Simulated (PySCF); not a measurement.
HIn, singlet, geometry from GFN2-xTB (such geometries of metal compounds can be far from the true shape) (core potentials on In).

The PySCF input:
```python
from pyscf import gto, scf, dft

mol = gto.M(
    atom='''
In   -0.00000000   -0.00000000   -0.03940380
H     0.00000000    0.00000000    1.93078643
''',
    basis='def2-sv(p)',
    ecp={'In': 'def2-sv(p)'},
    verbose=4,
)

mf = dft.RKS(mol)
mf.xc = 'blyp'
mf.disp = 'd4'
mf.kernel()
```

Q: What does this run give for the HOMO energy, HOMO-LUMO gap?

A: 
- HOMO energy = -4.65 eV
- HOMO-LUMO gap = 2.25 eV
